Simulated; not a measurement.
Ds I, configuration [Rn] 5f14 6d9 7s1 (a chosen configuration; the ground configuration is not known). All-electron calculation, non-relativistic Kohn-Sham, RPBE, spin-polarised, spherical densities, point nucleus; open shells are filled with parallel spins first (spin-orbit coupling, left out, can overturn this in heavy ions); relativity is left out, which matters for an element this heavy. Program: a radial shooting solver on a logarithmic mesh with Libxc functionals.

Unscreened Slater integrals over Kohn-Sham orbitals (cm^-1). They are taken over the spin-up orbitals. Empty in this configuration: 7p.

integral    value
F0(7s,7s)   53520
F0(7s,6d)   65579
G2(7s,6d)   11706
F0(7s,6p)   67987
G1(7s,6p)  3349.1
F0(7s,6s)   68443
G0(7s,6s)  2045.5
F0(7s,7p)   41787
G1(7s,7p)   23843
F0(6d,6d)  107630
F2(6d,6d)   56230
F4(6d,6d)   37303
F0(6d,6p)  122960
F2(6d,6p)   61772
G1(6d,6p)   73843
G3(6d,6p)   46101
F0(6d,6s)  126310
G2(6d,6s)   52078
F0(6d,7p)   46322
F2(6d,7p)   10977
G1(6d,7p)  4409.8
G3(6d,7p)  3365.9
F0(6p,6p)  147970
F2(6p,6p)   81212
F0(6p,6s)  154340
G1(6p,6s)  107290
F0(6p,7p)   47131
F2(6p,7p)  7132.2
G0(6p,7p)  900.48
G2(6p,7p)  1228.9
F0(6s,6s)  161820
F0(6s,7p)   47294
G1(6s,7p)  1336.2
F0(7p,7p)   35515
F2(7p,7p)   18000

Derived for the open shells (J is the average intra-shell exchange parameter used in DFT+U). 6d: Racah B = F2/49 - 5 F4/441 = 724.6 cm^-1, C = 35 F4/441 = 2961 cm^-1, C/B = 4.09, F4/F2 = 0.663, J = (F2 + F4)/14 = 6681 cm^-1.

Time and hardware: the calculation behind this took 0.24 s (wall time) on one thread (processor not recorded).
